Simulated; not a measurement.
Results at the PBE0-D4/def2-TZVP geometry: size of the dipole moment (B3LYP/def2-TZVPP) 1.58 D; HOMO energy (PBE0/def2-TZVPP) -7.83 eV; HOMO–LUMO gap (PBE0/def2-TZVPP) 6.50 eV.

Each molecule was computed in one conformer, which needn't be the lowest.

Task: Which molecule gave them?
A. `[F][AlH][CH2][SiH2]S`
B. `F[CH]([SiH3])[AlH][SH]`
C. `[AlH2][O]CCCl`
D. `N[SiH2][SiH](F)Br`

Result: B. The others give `[F][AlH][CH2][SiH2]S`: 3.00, -7.74, 7.24; `[AlH2][O]CCCl`: 1.46, -8.29, 7.07; `N[SiH2][SiH](F)Br`: 2.21, -7.54, 6.79.

B3LYP here is the variant with VWN-RPA as its local correlation; programs differ in this.

Wall time of a run on species here: PBE0-D4/def2-TZVP vibrational analysis, 3.1 min. It ran on 4 threads of Arm Neoverse V1. Shared host; development build.
